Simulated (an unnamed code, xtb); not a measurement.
C2H6F3GeN: 4 structures ranked

4 gas-phase structures of C2H6F3GeN, from a drawn sample of its isomers (lower ones may exist). Each was relaxed with GFN2-xTB; where two conformers were screened, the lower at r2SCAN-D4/def2-SVP//GFN2-xTB is listed:

A. `N[CH2][GeH2][C](F)(F)F`, a singlet
B. `FC(F)(F)C[NH][GeH3]`, a singlet
C. `[NH2][GeH2][CH2]C(F)(F)F`, a singlet
D. `[CH3][Ge@H]([NH2])[C](F)(F)F`, a singlet

Problem. Which do you expect lowest at r2SCAN-D4/def2-SVP//GFN2-xTB, and how would the others follow?

Solution. Calculated order at r2SCAN-D4/def2-SVP//GFN2-xTB: C (0.0), D (2.8), B (12.1), A (24.3) kcal/mol.

Energies above the lowest of each column, in kcal/mol; the last columns are at r2SCAN-D4/def2-SVP geometries and were run for some of them only (a dash: not run or not comparable):

```
structure  GFN2-xTB  HF/STO-3G  r2SCAN-D4/def2-SVP//GFN2-xTB  r2SCAN-D4/def2-SVP  CCSD(T)/def2-SVP + ΔMP2/def2-TZVPP
        C       0.0        2.3                           0.0                 0.0                                 0.0
        D       7.1        0.0                           2.8                 4.1                                 1.7
        B       6.7        9.8                          12.1                13.0                                15.9
        A      23.0       26.9                          24.3                   –                                   –
```

CCSD(T)/def2-SVP + ΔMP2/def2-TZVPP puts C lowest of those it was run on; HF/STO-3G picks D. Flexible structures stand in one conformer each, not always the lowest. Frequencies (GFN2-xTB) were run for B, C, D alone. The ΔMP2 step shifts differences by up to 8.6 kcal/mol, which makes them less sure. ΔMP2 is the change of the MP2 energy from the smaller to the larger basis.

Over these structures GFN2-xTB departs from r2SCAN-D4/def2-SVP//GFN2-xTB by 2.8 kcal/mol on average once a common shift is removed. The r2SCAN-D4/def2-SVP//GFN2-xTB energy: about 2.8 s on a shared host (unnamed code, xtb 6.7.1).

Hardware for the timed run behind this: 2 threads of Intel Xeon at 2.7 GHz. The machine was shared with other jobs. The unnamed code was a development build.
